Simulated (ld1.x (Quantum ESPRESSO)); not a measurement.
**Building the ultrasoft potential for Cu (Z = 29) (PBE, non-relativistic).**

```json
{
 "Element": "Cu (Z = 29)",
 "Generator": "ld1.x (Quantum ESPRESSO) 7.5",
 "Type": "ultrasoft",
 "Functional": "PBE",
 "Relativity": "non-relativistic",
 "Frozen core": "[Ar]",
 "Valence charge": "11",
 "Reference configuration": "3d9.5 4s0 4p0 (charge +1.5)",
 "Partial waves": "4s (bound, empty): rcut 1.80, rcutus 2.40 bohr; 4s channel at -0.85 Ry: rcut 1.80, rcutus 2.40 bohr; 4p (bound, empty): rcut 1.85, rcutus 2.15 bohr; 4p channel at 1.85 Ry: rcut 1.85, rcutus 2.15 bohr; 3d (bound): rcut 1.10, rcutus 1.40 bohr; 3d channel at 1.6 Ry: rcut 1.10, rcutus 1.40 bohr",
 "Local potential": "all-electron potential smoothed inside 1.05 bohr (lloc = -1)",
 "Core correction": "none",
 "Augmentation charge": "PSQ, radius 1.05 bohr"
}
```

All-electron outer shells of the reference configuration (PBE, non-relativistic, ld1.x):

| shell | level (eV) | outermost node (bohr) | outermost maximum (bohr) |
| --- | --- | --- | --- |
| 3p | -87.66 | 0.26 | 0.63 |
| 3d | -21.33 | – | 0.60 |
| 4s | -16.53 | 0.89 | 2.08 |
| 4p | -10.59 | 0.96 | 2.57 |

What the tests gave:

| Item | Value |
| --- | --- |
| Cutoffs needed | 55 Ry and 100 Ry (the cutoffs (Ry, on a coarse ladder) from which the occupation-weighted sum of valence levels, in a spherical-Bessel basis at the reference potential, stays within 10 and 1 mRy of its value at 400 Ry) |
| Ghost test | ghost state, extra bound levels that the all-electron valence spectrum of the same l lacks: s at -1179.4 eV; a true bound ghost makes a file unfit for plane-wave use (spherical-Bessel basis up to 400 Ry, 20 bohr box) |
| Largest excitation error | -308 meV (all-electron minus pseudo) for 3d7 4s0 4p0, out of 7 test configurations |
| Lowest eigenvalue of the overlap operator | 0.03 (s channel) |
| Density cutoff estimated by the generator | 379 Ry |

Generation and tests took about 2.6 s on one core of a shared server CPU.
